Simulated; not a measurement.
Rf V, configuration [Rn] 5f14.

Calculated with a radial shooting solver on a logarithmic mesh with Libxc functionals: Dirac Kohn-Sham, PBE, spin-unpolarised, spherical densities, finite nucleus; Fermi nuclear charge, rms radius 5.95 fm (estimated from 0.836 A^(1/3) + 0.57 fm).

Energy parts (eV):
| part | energy |
|---|---|
| total | -1053358.53 |
| kinetic | 1397346.06 |
| electron-nucleus | -2815406.57 |
| Hartree | 381155.12 |
| exchange-correlation | -16453.14 |

Orbitals (lengths in bohr, moments of r in powers of bohr; <r^-3> diverges for s and p1/2; r(90%) holds 90 % of the orbital's charge):
orbital  occ.  eigenvalue (eV)      <r^2>  <r^-3>  r(90%)   <1/r>
1s1/2       2        -157159.9  0.0001814       -  0.0212   155.8
2s1/2       2        -30863.67   0.002613       -  0.0741   40.68
2p1/2       2        -29954.35   0.001736       -  0.0632   40.87
2p3/2       4        -22762.73   0.002888   55710  0.0792   26.31
3s1/2       2        -8112.621    0.01705       -   0.180   14.53
3p1/2       2        -7681.081    0.01506       -   0.172   14.48
3p3/2       4        -5972.027    0.02105   14610   0.202   10.61
3d3/2       4        -5295.056    0.01555    2631   0.179   10.51
3d5/2       6        -4977.574    0.01710    1864   0.187   9.848
4s1/2       2        -2238.093    0.07726       -   0.374   6.222
4p1/2       2        -2033.256    0.07571       -   0.374   6.125
4p3/2       4        -1561.235     0.1007    4122   0.429   4.803
4d3/2       4        -1239.668    0.09710   715.5   0.429   4.632
4d5/2       6        -1157.990     0.1045   490.6   0.444   4.396
4f5/2       6        -734.3747    0.09257   129.6   0.433   4.168
4f7/2       8        -711.1676    0.09593   119.1   0.440   4.080
5s1/2       2        -558.9345     0.3097       -   0.741   2.844
5p1/2       2        -471.8502     0.3268       -   0.766   2.735
5p3/2       4        -345.4341     0.4350    1095   0.884   2.222
5d3/2       4        -218.2808     0.5147   165.6   0.976   2.006
5d5/2       6        -199.8221     0.5577   111.0    1.02   1.908
6s1/2       2        -115.2075      1.450       -    1.62   1.195
6p1/2       2         -87.8777      1.745       -    1.79   1.077
6p3/2       4         -66.7155      2.491   171.6    2.14  0.8655
5f5/2       6         -57.4460      1.009   17.66    1.44   1.435
5f7/2       8         -54.4325      1.071   15.74    1.48   1.393
6d3/2       0         -36.9031      4.446   15.27    2.92  0.6356
7s1/2       0         -35.9728      7.416       -    3.63  0.4945
6d5/2       0         -35.2347      4.849   10.01    3.04  0.6049

The highest occupied level is 5f7/2 at -54.432 eV. Summed over all electrons, <r^2> = 42.77 bohr^2, which gives a Langevin (diamagnetic) susceptibility term of -33.9 x 10^-6 cm^3/mol. For comparison, the ionisation energy in NIST's Atomic Spectra Database is 64 eV (theoretical). In exact Kohn-Sham theory the highest level is minus the ionisation energy, but local and semilocal functionals leave it too shallow, through self-interaction and a potential that decays too fast; potentials with the right tail come closer. The density falls to 0.001 e/bohr^3 at r = 3.07 bohr. The electron density at the nucleus is 1.719e+07 e/bohr^3.

Timing: the run behind this took 0.19 s of wall time on one thread (processor not recorded).
